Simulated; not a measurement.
A set of 12 reactions (ligand exchange), with CCSD(T)/CBS values in kJ/mol:

```tsv
reaction	ΔE
`CO[SiH](F)O[SiH2]F` + HCl → `CO[SiH](F)O[SiH2]Cl` + H–F	43.7
`C=C[SiH](Cl)C=C` + NH₃ → `C=C[SiH](N)Cl` + `C=C`	-58.2
`O[SiH]1C[SiH2]1` + HCl → `Cl[SiH]1C[SiH2]1` + H₂O	-34.2
`[Cl][InH][GeH3]` + HCl → `[Cl][InH][Cl]` + GeH₄	-58.9
`C[CH](C)[Ga]([CH3])[Cl]` + CH₃OH → `C[O][Ga]([CH3])[Cl]` + `CCC`	-72.9
`NB(S)Cl` + HBr → `SB(Cl)Br` + NH₃	36.1
`C[SiH](N)Br` + HCl → `C[SiH](Cl)Br` + NH₃	-38.8
`CB(C=S)CCl` + NH₃ → `CB(N)CCl` + `C=S`	-107.5
`C[O][Ga]([CH3])[Cl]` + NH₃ → `C[O][Ga]([NH2])[Cl]` + CH₄	-45.7
`C=[C]([GaH2])[InH2]` + `CC(C)(C)N` → `CC(C)(C)[NH][InH2]` + `C=[CH][GaH2]`	-38.7
`[NH2][GaH][SeH]` + H–F → `[F][GaH][SeH]` + NH₃	-40.3
`[SiH3][SiH]1[CH2][GeH2]1` + H–F → `F[SiH]1[CH2][GeH2]1` + SiH₄	-103.9
```

Calculated with an electronic-structure code (gas phase, PBE0-D4/def2-TZVP geometries, no zero-point term in ΔE). CBS: MP2 limit from def2 TZ/QZ plus the TZ coupled-cluster correction, frozen cores. This one scheme is used for every species. DFT in def2-TZVPP. Elements past krypton have def2 core potentials. For Br, Ga, Ge, In, Se outer-core shells are correlated without core-valence functions, which leaves a few kJ/mol of doubt a bond. Scalar relativity is left out up to krypton. One conformer a species, not always the lowest. Close contacts that the SMILES don't draw, and that count in the energies: H···Si 1.63 Å in `O[SiH]1C[SiH2]1`.

(1) Give the mean, mean absolute and largest difference (level minus CCSD(T)/CBS, kJ/mol) for: PBE-D4, r2SCAN-D4, ωB97X-V, ωB97M-V, PBE, r2SCAN, PBE0, HF/def2-TZVPP, MP2/def2-TZVPP, SCS-MP2/def2-TZVPP, CCSD/def2-TZVPP, HF/CBS(def2), MP2/CBS(def2), CCSD/CBS(def2). (Estimate.)

The largest T1 diagnostic in the set is 0.016, for `C=S` (customary mark 0.02).

CCSD(T)/CBS is a level of theory with its own doubt, and the functionals carry their triple-zeta basis error, so these figures describe this set and don't rank the functionals.

Results:

(1) The program gave:
```tsv
level	mean	mean absolute	largest
PBE-D4	2.1	5.6	14.2
r2SCAN-D4	-2.0	4.2	-14.6
ωB97X-V	-2.9	5.3	-13.1
ωB97M-V	-0.7	5.5	-12.7
PBE	0.8	4.5	-14.3
r2SCAN	-2.4	4.8	-15.4
PBE0	0.1	3.8	-10.1
HF/def2-TZVPP	-8.4	16.7	-37.5
MP2/def2-TZVPP	-0.9	2.0	-4.6
SCS-MP2/def2-TZVPP	-2.4	4.7	-12.4
CCSD/def2-TZVPP	-0.2	5.2	-8.1
HF/CBS(def2)	-8.8	17.6	-40.3
MP2/CBS(def2)	-1.3	3.1	-8.0
CCSD/CBS(def2)	-0.7	2.1	-5.3
```

Wall-clock times of runs on species here (2 to 18 atoms): PBE-D4/def2-TZVPP single point (37 runs), 0.2 to 6.5 s each on 2 to 4 threads, plus one NVIDIA H100 GPU for 5 of the runs; wB97X-V/def2-TZVPP single point (37 runs), 0.4 to 19 s each on 2 to 4 threads, plus one NVIDIA H100 GPU for 5 of the runs; wB97M-V/def2-TZVPP single point (37 runs), 0.55 to 28 s each on 2 to 4 threads, plus one NVIDIA H100 GPU for 5 of the runs; PBE0-D4/def2-TZVP vibrational analysis (29 runs), 0.8 s to 6.4 min each on 2 to 4 threads, plus one NVIDIA H100 GPU for one of the runs. They ran on various AMD EPYC, Arm Neoverse and Intel Xeon processors (where recorded). Some hosts and some GPUs were shared, and the program was a development build.
